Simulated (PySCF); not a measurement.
A survey of $^{33}$S NMR shifts

- structure optimised with GFN2-xTB
- σ from GIAO-PBE0/pcSseg-1
- program: PySCF 2.14
- in vacuum, one computed conformer, relativity neglected, equivalent nuclei averaged

Shieldings were converted by a linear fit to measured shifts: $^{33}$S (scatter 33.3 ppm rms vs sulfate, solution or neat liquid). A few per cent of atoms miss by over 2 rms, more outside the fitted compound classes.

Q: Give the $^{33}$S shifts of `O[SiH2][SiH2]SCCS`, `CSCS[SiH2]O[SiH3]`, `CS[SiH2]OCS[SiH3]`, `F[C@@H]1CC=C1[SiH2]S`.

A: 
| compound | environment | δ (ppm) |
| --- | --- | --- |
| [OH:1][SiH2:2][SiH2:3][S:4][CH2:5][CH2:6][SH:7] | S7: thiol sulfur | -411 |
| [OH:1][SiH2:2][SiH2:3][S:4][CH2:5][CH2:6][SH:7] | S4: sulfur bonded to C, Si | -507 |
| [CH3:1][S:2][CH2:3][S:4][SiH2:5][O:6][SiH3:7] | S2: sulfide sulfur | -318 |
| [CH3:1][S:2][CH2:3][S:4][SiH2:5][O:6][SiH3:7] | S4: sulfur bonded to C, Si | -442 |
| [CH3:1][S:2][SiH2:3][O:4][CH2:5][S:6][SiH3:7] | S6: sulfur bonded to C, Si | -428 |
| [CH3:1][S:2][SiH2:3][O:4][CH2:5][S:6][SiH3:7] | S2: sulfur bonded to C, Si | -519 |
| F[C@@H]1CC=C1[SiH2]S | sulfur bonded to Si, H | -582 |

Q: Match the shifts 620, -374, -575 ppm to `CC[Si@@H](S[SiH3])N(C)C`, `CC[C@]1(S[SiH3])CO[SiH2]O1`, `CC(=S)C1=C(F)CCCC1`.

A: 620: CC(=S)C1=C(F)CCCC1 (thione sulfur); -374: CC[C@]1(S[SiH3])CO[SiH2]O1 (sulfur bonded to C, Si); -575: CC[Si@@H](S[SiH3])N(C)C (sulfur bonded to 2 Si).

Time and hardware: 7 timed runs behind this (PBE0/pcSseg-1 NMR shielding; inputs of 14 to 23 atoms) took 40 s to 2.5 min of wall time each (median 64 s), on one thread of various Arm Neoverse and Intel Xeon processors (where recorded). Some hosts were shared with other jobs.
